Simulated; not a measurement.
The caesium ion Cs2+, configuration [Kr] 4d10 5s2 5p5.

Calculated with a radial shooting solver on a logarithmic mesh with Libxc functionals: scalar-relativistic Kohn-Sham, HCTH/407, spin-polarised, spherical densities, point nucleus; open shells are filled with parallel spins first (spin-orbit coupling, left out, can overturn this in heavy ions).

Energy parts (hartree):
| part | energy |
|---|---|
| total | -7790.6978 |
| kinetic | 8207.6841 |
| electron-nucleus | -18818.3679 |
| Hartree | 3016.4848 |
| exchange-correlation | -196.4988 |

Orbitals (lengths in bohr, moments of r in powers of bohr; <r^-3> diverges for s and p1/2; r(max) is where P^2 peaks; r(90%) holds 90 % of the orbital's charge):
[
 {"orbital": "1s up", "occ.": "1", "eigenvalue (hartree)": "-1315.912", "<r^2>": "0.0009258", "<r^-3>": "-", "r(90%)": "0.0470", "r(max)": "0.01679"},
 {"orbital": "1s down", "occ.": "1", "eigenvalue (hartree)": "-1315.910", "<r^2>": "0.0009258", "<r^-3>": "-", "r(90%)": "0.0470", "r(max)": "0.01679"},
 {"orbital": "2s up", "occ.": "1", "eigenvalue (hartree)": "-207.2323", "<r^2>": "0.01483", "<r^-3>": "-", "r(90%)": "0.173", "r(max)": "0.09491"},
 {"orbital": "2s down", "occ.": "1", "eigenvalue (hartree)": "-207.2312", "<r^2>": "0.01483", "<r^-3>": "-", "r(90%)": "0.173", "r(max)": "0.09491"},
 {"orbital": "2p up", "occ.": "3", "eigenvalue (hartree)": "-186.0693", "<r^2>": "0.01177", "<r^-3>": "6588", "r(90%)": "0.160", "r(max)": "0.07618"},
 {"orbital": "2p down", "occ.": "3", "eigenvalue (hartree)": "-186.0674", "<r^2>": "0.01177", "<r^-3>": "6588", "r(90%)": "0.160", "r(max)": "0.07618"},
 {"orbital": "3s up", "occ.": "1", "eigenvalue (hartree)": "-43.65131", "<r^2>": "0.1021", "<r^-3>": "-", "r(90%)": "0.439", "r(max)": "0.2725"},
 {"orbital": "3s down", "occ.": "1", "eigenvalue (hartree)": "-43.64959", "<r^2>": "0.1021", "<r^-3>": "-", "r(90%)": "0.439", "r(max)": "0.2725"},
 {"orbital": "3p up", "occ.": "3", "eigenvalue (hartree)": "-36.83371", "<r^2>": "0.1021", "<r^-3>": "1286", "r(90%)": "0.445", "r(max)": "0.2665"},
 {"orbital": "3p down", "occ.": "3", "eigenvalue (hartree)": "-36.83174", "<r^2>": "0.1021", "<r^-3>": "1286", "r(90%)": "0.445", "r(max)": "0.2665"},
 {"orbital": "3d up", "occ.": "5", "eigenvalue (hartree)": "-26.82437", "<r^2>": "0.08808", "<r^-3>": "177.4", "r(90%)": "0.428", "r(max)": "0.2200"},
 {"orbital": "3d down", "occ.": "5", "eigenvalue (hartree)": "-26.82245", "<r^2>": "0.08807", "<r^-3>": "177.4", "r(90%)": "0.428", "r(max)": "0.2200"},
 {"orbital": "4s up", "occ.": "1", "eigenvalue (hartree)": "-8.77417", "<r^2>": "0.5431", "<r^-3>": "-", "r(90%)": "0.998", "r(max)": "0.6420"},
 {"orbital": "4s down", "occ.": "1", "eigenvalue (hartree)": "-8.77082", "<r^2>": "0.5431", "<r^-3>": "-", "r(90%)": "0.998", "r(max)": "0.6421"},
 {"orbital": "4p up", "occ.": "3", "eigenvalue (hartree)": "-6.58917", "<r^2>": "0.6192", "<r^-3>": "263.8", "r(90%)": "1.08", "r(max)": "0.6720"},
 {"orbital": "4p down", "occ.": "3", "eigenvalue (hartree)": "-6.58585", "<r^2>": "0.6188", "<r^-3>": "263.8", "r(90%)": "1.07", "r(max)": "0.6722"},
 {"orbital": "4d up", "occ.": "5", "eigenvalue (hartree)": "-3.40314", "<r^2>": "0.8065", "<r^-3>": "28.77", "r(90%)": "1.26", "r(max)": "0.7185"},
 {"orbital": "4d down", "occ.": "5", "eigenvalue (hartree)": "-3.39803", "<r^2>": "0.8033", "<r^-3>": "28.83", "r(90%)": "1.25", "r(max)": "0.7186"},
 {"orbital": "5s up", "occ.": "1", "eigenvalue (hartree)": "-1.59664", "<r^2>": "3.236", "<r^-3>": "-", "r(90%)": "2.44", "r(max)": "1.531"},
 {"orbital": "5s down", "occ.": "1", "eigenvalue (hartree)": "-1.56064", "<r^2>": "3.242", "<r^-3>": "-", "r(90%)": "2.44", "r(max)": "1.525"},
 {"orbital": "5p up", "occ.": "3", "eigenvalue (hartree)": "-1.08429", "<r^2>": "4.379", "<r^-3>": "35.15", "r(90%)": "2.86", "r(max)": "1.739"},
 {"orbital": "5p down", "occ.": "2", "eigenvalue (hartree)": "-1.04872", "<r^2>": "4.467", "<r^-3>": "34.85", "r(90%)": "2.90", "r(max)": "1.739"}
]

The highest occupied level is 5p down at -28.537 eV. Spin moment in Bohr magnetons: 1. For comparison, the ionisation energy in NIST's Atomic Spectra Database is 33.195 eV (semi-empirical). In exact Kohn-Sham theory the highest level is minus the ionisation energy, but local and semilocal functionals leave it too shallow, through self-interaction and a potential that decays too fast; potentials with the right tail come closer. Summed over all electrons, <r^2> = 43.20 bohr^2, which gives a Langevin (diamagnetic) susceptibility term of -34.2 x 10^-6 cm^3/mol.

Time and hardware: the run behind this needed 0.31 s on one thread (processor not recorded).
